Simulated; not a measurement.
The numbers below are computed, except where a source is named.
At2+, 83 electrons, occupied as [Hg] 6p3. Code: a radial shooting solver on a logarithmic mesh with Libxc functionals. Model: scalar-relativistic Kohn-Sham, LB94 model potential, spin-polarised, spherical densities, finite nucleus; open shells are filled with parallel spins first (spin-orbit coupling, left out, can overturn this in heavy ions); Fermi nuclear charge, rms radius 5.5391 fm.

Normalised radial functions P(r) = r R(r), r in bohr:

r	5d down
0.001447	0.0000
0.002283	0.0001
0.003574	0.0004
0.005594	0.0015
0.008755	0.0047
0.0137	0.0146
0.02162	0.0434
0.03384	0.1129
0.05297	0.2435
0.0829	0.3800
0.1298	0.2907
0.2031	-0.2084
0.3204	-0.5649
0.5015	0.0586
0.785	0.9599
1.229	0.9436
1.923	0.3712
3.034	0.0532
4.749	0.0020
7.433	0.0000

5d down: eigenvalue -66.391 eV, 2 radial nodes at r = 0.174, 0.489 bohr, <r> = 1.11 bohr, 90 % of the charge inside 1.65 bohr.

Timing: the calculation behind this took 2.1 s (wall time) on one thread (processor not recorded).
